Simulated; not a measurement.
Consider the substitution at a C–C bond: `F[CH]([GeH3])CCl` + `C=N` → `C=N[CH](F)[GeH3]` + `CCl`.

Gas-phase electronic energies from the program, PBE0-D4/def2-TZVP geometries. CBS: MP2 limit from def2 TZ/QZ plus the TZ coupled-cluster correction, frozen cores. This one scheme is used for every species. DFT in def2-TZVPP. B3LYP here is the variant with VWN-RPA as its local correlation; programs differ in this. For Ge outer-core shells are correlated without core-valence functions, which leaves a few kJ/mol of doubt a bond. Scalar relativity is left out up to krypton. Each species was taken in one conformer, which may not be the lowest.

**Question.** Is it downhill or uphill in electronic energy at CCSD(T)/CBS, and by how much? (An estimate is asked.)

**Answer.** The calculation gave: Uphill: ΔE = +10.7 kJ/mol.

**Question.** What do these levels give: r2SCAN-D4, B3LYP-D4, PBE, SCS-MP2/def2-TZVPP, HF/def2-QZVPP, SCS-MP2/def2-QZVPP? (An estimate is asked.)

**Answer.** Computed: r2SCAN-D4 3.3, B3LYP-D4 3.0, PBE 1.1, SCS-MP2/def2-TZVPP 8.9, HF/def2-QZVPP 6.0, SCS-MP2/def2-QZVPP 9.3 kJ/mol.

Largest T1 diagnostic among the species: 0.012.

Wall-clock times of runs on species here (5 to 11 atoms): PBE0-D4/def2-TZVPP single point (4 runs), 0.8 to 6.5 s each on 2 to 4 threads; CCSD(T)/def2-QZVPP single point (2 runs), 21 to 28 s each on 2 threads. They ran on AMD EPYC 7R13 or Intel Xeon 6975P-C (where recorded). Some hosts were shared, so the times are rough. The program was a development build.
